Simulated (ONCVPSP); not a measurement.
**Pseudopotential generation for terbium (Tb): ONCV, PBE, scalar-relativistic.**

```json
{
 "Element": "Tb",
 "Generator": "ONCVPSP 4.0.1",
 "Type": "optimised norm-conserving Vanderbilt (ONCV)",
 "Functional": "PBE",
 "Relativity": "scalar-relativistic",
 "Frozen core": "[Kr] 4d10",
 "Valence charge": "19",
 "Reference configuration": "4f9 5s2 5p6 5d0.5 6s1.5",
 "Partial waves": "5s+6s: rc 1.70 bohr, ncon 4, nbas 9, qcut 8.3 1/bohr, 2 projectors; 5p: rc 1.85 bohr, ncon 5, nbas 8, qcut 7.3 1/bohr, 1 projector; 5d: rc 2.40 bohr, ncon 5, nbas 8, qcut 3.3 1/bohr, 2 projectors, debl 2.3 Ha; 4f: rc 0.90 bohr, ncon 4, nbas 9, qcut 15.7 1/bohr, 2 projectors, debl 4 Ha",
 "Local potential": "polynomial inside 0.70 bohr (lpopt 4, dvloc0 0 Ha)",
 "Core correction": "Teter function, fcfact 5.75, rcfact 1.1"
}
```

All-electron outer shells of the reference configuration (PBE, scalar-relativistic, ld1.x):

```tsv
shell	level (eV)	outermost node (bohr)	outermost maximum (bohr)
4d	-146.46	0.26	0.55
5s	-46.97	0.64	1.18
5p	-24.35	0.69	1.35
6s	-3.55	1.61	3.54
4f	-2.56	–	0.56
5d	-1.07	0.78	2.17
```

(1) Does this generation succeed?

Results:

(1) No. ONCVPSP 4.0.1 stopped with "sratom123: lschfb convergence ERROR n,l,iter= 4 3 4": the all-electron bound-state solver failed for one shell.

Cost: the ONCVPSP run behind this lasted 0.06 s of wall time on one thread (processor not recorded).
